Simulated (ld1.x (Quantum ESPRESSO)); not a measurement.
Building the PAW potential for Mn (Z = 25) (LDA (PZ), scalar-relativistic).

| Item | Value |
| --- | --- |
| Element | Mn |
| Generator | ld1.x (Quantum ESPRESSO) 7.5 |
| Type | PAW |
| Functional | LDA (PZ) |
| Relativity | scalar-relativistic |
| Frozen core | [Ne] 3s2 |
| Valence charge | 13 |
| Reference configuration | 3p6 3d5 4s2 4p0 |
| Partial waves | 4s (bound): rcut 1.55, rcutus 2.05 bohr; 4s channel at -0.05 Ry: rcut 1.55, rcutus 2.05 bohr; 3p (bound): rcut 1.65, rcutus 1.90 bohr; 4p (bound, empty): rcut 1.65, rcutus 1.90 bohr; 3d (bound): rcut 1.50, rcutus 2.05 bohr; 3d channel at -0.1 Ry: rcut 1.50, rcutus 2.05 bohr |
| Local potential | all-electron potential smoothed inside 1.90 bohr (lloc = -1) |
| Core correction | Bessel-smoothed model core, default radius (core density twice the valence density) |
| Augmentation charge | GAUSS, radius 1.20 bohr |

All-electron outer shells of the reference configuration (LDA (PZ), scalar-relativistic, ld1.x):

```csv
shell,level (eV),outermost node (bohr),outermost maximum (bohr)
2p,-629.78,–,0.19
3s,-85.40,0.34,0.74
3p,-54.49,0.31,0.75
3d,-7.01,–,0.75
4s,-5.29,1.06,2.47
4p,-1.47,1.16,3.38
```

Problem. Does this generation succeed?

Solution. No. ld1.x (Quantum ESPRESSO) 7.5 stopped with "run_pseudo: Errors in PS-KS equation": the pseudo-atom solver did not find the valence states with the expected number of nodes, which is the usual sign of a ghost state. Before that it printed "Warning: n=1, l=0 expected 0 nodes, found 1".

The calculation behind this lasted 0.71 s of wall time on one thread (processor not recorded).
